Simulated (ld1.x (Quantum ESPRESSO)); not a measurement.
# Ac (Z = 89): TM pseudisation with LDA (PZ), fully relativistic reference atom.

actinium, norm-conserving Troullier–Martins (Kleinman–Bylander form), made with ld1.x (Quantum ESPRESSO) 7.5 (LDA (PZ), fully relativistic). Core [Xe] 4f14 5d10, reference 5f0 6s2 6p6 6d1 7s1 7p0 (charge +1). Waves: 6s (bound): rc 2.75 bohr; 6p (bound): rc 2.30 bohr; 5f (bound, empty): rc 2.30 bohr; 6d (bound): rc 3.50 bohr. Local part: the d channel. Core correction: Bessel-smoothed model core inside 1.10 bohr.

Open shells are filled in proportion to 2j + 1 (rel_dist='average').

Occupied shells without a wave of their own: 7s. They enter only through the test configuration that unscreens the potential, and ld1.x also counts them in the model core charge.

Task: What does a ghost test show?

Result: No extra level below or beside the all-electron valence levels (s, p1/2, p3/2, f5/2, f7/2, d3/2, d5/2 tested).

Its largest configuration-test error is -2414 meV (5f0 6s2 6p6 6d0 7s0 7p0), which is poor. 1 of 7 tests not solved or not reliable. Not counted: 5f1 6s2 6p6 6d0 7s2 7p0 (solver errors, printed error -1.1 eV).

ld1.x takes every shell without a wave as core, so the model core holds the 7s electrons as well and exchange and correlation see them twice. This cancels in the reference configuration, but the file is broken for other ones, and its errors say nothing about a proper core correction.

Run time: the calculation behind this took 3.1 s (wall time) on one thread (processor not recorded).
